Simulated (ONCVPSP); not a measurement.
How hard is this Pt (Z = 78) ONCV potential?

platinum (Pt), optimised norm-conserving Vanderbilt (ONCV), made with ONCVPSP 4.0.1 (PBE, scalar-relativistic). Core [Xe] 4f14, reference 5d9 6s0.5 (charge +0.5). Waves: 6s: rc 2.45 bohr, ncon 3, nbas 7, qcut 2.8 1/bohr, 2 projectors, debl 1.4 Ha; p scattering state at 0.36 Ha: rc 2.70 bohr, ncon 5, nbas 9, qcut 2.9 1/bohr, 3 projectors, debl 1.2 Ha; 5d: rc 2.20 bohr, ncon 4, nbas 9, qcut 6.6 1/bohr, 1 projector. Local part: polynomial inside 1.75 bohr (lpopt 4, dvloc0 4 Ha). Core correction: none.

In the p channel the program set the typed energies aside and used 0.050, 1.250, 2.450 Ha.

Problem. For each optimised wave give the share of its norm inside rc, the residual kinetic energy above qcut (Ha) and the cutoffs (Ha) for errors of 10, 1, 0.1 and 0.01 mHa per electron.

Solution.

| wave | norm inside rc | residual KE | 10 mHa | 1 mHa | 0.1 mHa | 0.01 mHa |
| --- | --- | --- | --- | --- | --- | --- |
| 6s | 0.407 | 9.1e-04 | 2.5 | 4.1 | 19.4 | 33.6 |
| s projector 2 | 0.120 | 4.5e-03 | 3.6 | 6.3 | 15.7 | 26.2 |
| p projector 1 | 0.086 | 1.3e-04 | 0.8 | 2.8 | 4.4 | 12.4 |
| p projector 2 | 0.152 | 6.6e-03 | 3.9 | 28.0 | 44.7 | 49.2 |
| p projector 3 | 0.179 | 1.1e-01 | 6.1 | 49.8 | 58.0 | 63.8 |
| 5d | 0.805 | 3.2e-06 | 12.9 | 16.1 | 18.6 | 20.6 |

The occupied waves need 16 Ha and 19 Ha for 1 and 0.1 mHa. The cutoffs count occupied waves only; projector 3 of the p channel, the hardest unoccupied one, needs 50 Ha at the loose tolerance. Note: ghosts flagged at negative energy: p at -42.0 eV (a further GHOST(-) flag falls on a real empty level of the atom); GHOST(+) flagged for s at 91.4 eV. A true bound ghost makes a file unfit for plane-wave use.

Run time: the ONCVPSP run behind this took 4.5 s (wall time) on one thread (processor not recorded).
